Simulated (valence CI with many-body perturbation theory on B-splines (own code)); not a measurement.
# Es⁴⁸⁺: fill in the table

Calculated by valence CI with perturbative core correlation (CI+MBPT): five valence electrons over a frozen Dirac-Fock core [Kr] 4d10, a basis of 7 s, 7 p, 7 d, 7 f, 4 g, 2 h functions for each j, with the one-electron correlation potential Σ1, the two-electron term Σ2, the three-electron term Σ3, Breit, model QED; selected CI, second order for the rest, scaled by the run's own slope (own B-spline code, finite nucleus).

No measured spectrum was set against this ion. As an estimate, large intervals hold to a few tenths of a per cent, small ones and those within an open d or f shell to about a per cent. Among the levels kept, up to 920 cm⁻¹ of a level comes from second order outside the variational space, and about a tenth of that is noise between levels of different J, which matters for small intervals. Only levels of the ground parity were solved; by the run's estimate the other parity begins above the list, which can be wrong where configurations are misplaced.

| Level | E (eV) |
| --- | --- |
| (4f5/2^5) J=5/2 | 0.000 |
| (4f5/2^4 4f7/2) J=7/2 [a] | 16.971 |
| (4f5/2^4 4f7/2) J=5/2 [a] | 18.488 |
| (4f5/2^4 4f7/2) J=3/2 [a] | 19.396 |
| (4f5/2^4 4f7/2) J=1/2 | 21.300 |
| (4f5/2^4 4f7/2) J=15/2 | 22.437 |
| (4f5/2^4 4f7/2) J=9/2 [a] | 22.915 |
| (4f5/2^4 4f7/2) J=11/2 [a] | ? |
| (4f5/2^4 4f7/2) J=13/2 | ? |
| (4f5/2^4 4f7/2) J=7/2 [b] | 26.480 |
| (4f5/2^4 4f7/2) J=9/2 [b] | 29.295 |
| (4f5/2^4 4f7/2) J=5/2 [b] | 31.510 |
| (4f5/2^4 4f7/2) J=11/2 [b] | 32.651 |
| (4f5/2^4 4f7/2) J=3/2 [b] | 34.159 |
| (4f5/2^3 4f7/2^2) J=9/2 [a] | 38.087 |
| (4f5/2^3 4f7/2^2) J=5/2 [a] | ? |
| (4f5/2^3 4f7/2^2) J=15/2 [a] | 39.934 |
| (4f5/2^3 4f7/2^2) J=3/2 [a] | ? |
| (4f5/2^3 4f7/2^2) J=11/2 [a] | ? |
| (4f5/2^3 4f7/2^2) J=7/2 [a] | ? |

Levels are named by their leading jj configuration (3d3/2^4 stands for four electrons in 3d with j = 3/2), which in mixed levels can hold well under half, so a name can repeat and another be missing. Letters in brackets count levels of one name in rising energy.

(1) The levels stand in rising order. What does the calculation give for the missing energies?

## Answers

(1) (4f5/2^4 4f7/2) J=11/2 [a] 24.547; (4f5/2^4 4f7/2) J=13/2 25.238; (4f5/2^3 4f7/2^2) J=5/2 [a] 38.889; (4f5/2^3 4f7/2^2) J=3/2 [a] 40.265; (4f5/2^3 4f7/2^2) J=11/2 [a] 40.341; (4f5/2^3 4f7/2^2) J=7/2 [a] 40.905.

Timing: the run behind this needed 5.1 min of wall time on one thread of Intel Xeon at 2.3 GHz. The host was shared, so the time is rough.
